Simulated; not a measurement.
Reactions of `CCB(O)Br`.

Program: an electronic-structure code. Geometries: PBE0-D4/def2-TZVP. ΔE: electronic, gas phase. CBS: MP2 limit from def2 TZ/QZ plus the TZ coupled-cluster correction, frozen cores. This one scheme is used for every species, atoms too. No spin–orbit coupling; open shells (•) take unrestricted orbitals. Spin–orbit coupling would lower the free atoms: a little for B, C, O; clearly for Br. Bonds to Br are less sure, by a few kJ/mol each and by 10 to 20 or more in all where they break to atoms, as the def2 sets lack core-valence functions. Scalar relativity is left out up to krypton. Each species was taken in one conformer, which may not be the lowest.

(1) Order these by ΔE at CCSD(T)/CBS, lowest first. (Estimate.)
A. `CCB(O)Br` + HCl → `CCB(Cl)Br` + H₂O
B. `CCB(O)Br` → `CC[B]Br`• + `[OH]`•
C. `CCB(O)Br` + HBr → `OB(Br)Br` + `CC`
D. `CCB(O)Br` + `ClCCCCl` → `CC(Cl)CCCl` + `CB(O)Br`
E. `CCB(O)Br` → B• + Br• + 2 C• + 6 H• + O•
F. `CCB(O)Br` + H₂O → `CCB(O)O` + HBr
G. `CCB(O)Br` + H₂ → `CCBO` + HBr
H. `CCB(O)Br` + H₂S → `CCB(O)S` + HBr

Largest T1 diagnostic: 0.014, for B•.

## Answers

(1) C (-67.8 kJ/mol), F (-46.7 kJ/mol), D (-31.7 kJ/mol), H (+13.4 kJ/mol), A (+40.8 kJ/mol), G (+69.4 kJ/mol), B (+638.5 kJ/mol), E (+4329.8 kJ/mol).

Wall-clock times of runs on species here: PBE0-D4/def2-TZVP vibrational analysis (17 runs), 0.15 s to 4.5 min each. They ran on 2 to 4 threads of various AMD EPYC, Arm Neoverse and Intel Xeon processors (where recorded), plus one NVIDIA H100 GPU for one of the runs. Some shared hosts and GPUs; development build.
